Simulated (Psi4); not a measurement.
# MP2, SCS-MP2 and SOS-MP2 from spin components

System: CHOS, charge +1, singlet, geometry from GFN2-xTB. Level: MP2/6-31G run with Psi4. Sums are taken with unrounded values, so a last digit can differ.

The Psi4 input:
```
memory 2 GB

molecule {
1 1
  O    -0.34180530    0.10102109   -1.68704513
  C    -0.13121664    0.04098022   -0.58326032
  S     0.27585043   -0.09473859    0.97470948
  H    -0.89186473    0.46176743    1.40057134
}

set basis 6-31g
set freeze_core true

energy('mp2')
print_variables()
```

It gave an SCF energy of -510.371548 Eh, a same-spin correlation energy of -0.075843 Eh and an opposite-spin one of -0.210589 Eh.

Question: Work out the MP2, SCS-MP2 (6/5 and 1/3) and SOS-MP2 (1.3 and 0) correlation and total energies.

Answer: MP2: -0.210589 + (-0.075843) = -0.286432 Eh, total -510.657980 Eh, as the program printed. SCS-MP2: 1.2 × (-0.210589) + (-0.075843)/3 = -0.277988 Eh, total -510.649536 Eh. SOS-MP2: 1.3 × (-0.210589) = -0.273766 Eh, total -510.645314 Eh. Opposite spins carry 74 % of the MP2 correlation; same-spin pairs are already kept apart by exchange.
